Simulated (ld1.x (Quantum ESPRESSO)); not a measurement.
Values are calculated unless marked as measured or tabulated.
## Hardness and transferability of assorted potentials

Generated with ld1.x 7.5 (TM, RRKJ, ultrasoft, PAW), atompaw 4.2 or ONCVPSP 4.0.1. The cutoff is in Ry: for ld1.x and atompaw files where the sum of valence levels is converged to 10 mRy in a Bessel basis, for ONCV files where the hardest occupied wave has 1 mHa per electron of residual kinetic energy. The error is the largest all-electron minus pseudo excitation energy over each file’s own four to seven test configurations (ionisations up to +4, promotions, holes and added fractions of an electron), all of which were solved. The labels leave out finer settings (local radius, basis sizes, second energies), which also bear on the numbers. Spin-polarised tests are not counted. The rows are a selection from randomly drawn settings: files with unsolved tests, undetermined cutoffs or missed reference levels are left out.

A true bound ghost makes a file unfit for plane-wave use even where its test errors are small: the radial tests pick states by their node count and pass the ghost by.

| element | potential | cutoff (Ry) | largest error (meV) | bound ghosts |
| --- | --- | --- | --- | --- |
| B | RRKJ, PBE, scalar-relativistic, rc 1.20/2.55/2.40 (spd), local smoothed, core correction yes, reference 2s2 2p1 | 21 | +187 | none |
| Al | TM, PBE, scalar-relativistic, rc 1.45/1.75/1.40 (spd), local s, core correction yes, reference 3s1.75 3p1.25 | 30 | +14 | none |
| In | TM, PBE, fully relativistic, rc 2.00/2.36 (sp), local s, core correction no, reference 5s2 5p1 | 18 | +112 | none |
| At | TM, LDA (PZ), scalar-relativistic, rc 1.88/1.70/1.20 (spd), local s, core correction yes, reference 5d10 6s1.75 6p5.25 | 100 | -9.8 | none |

(1) Fill in the row for Ar: PAW, LDA (PZ), scalar-relativistic, rc 1.05/1.00/0.95 (spd), local smoothed, core correction yes, reference 3s2 3p6.

Results:

(1) cutoff 45 Ry, largest error -87 meV, bound ghosts: s, p.

Run times: 5 timed runs behind this took 0.7 to 1.7 s of wall time each (median 1.2 s), on one thread (processor not recorded).
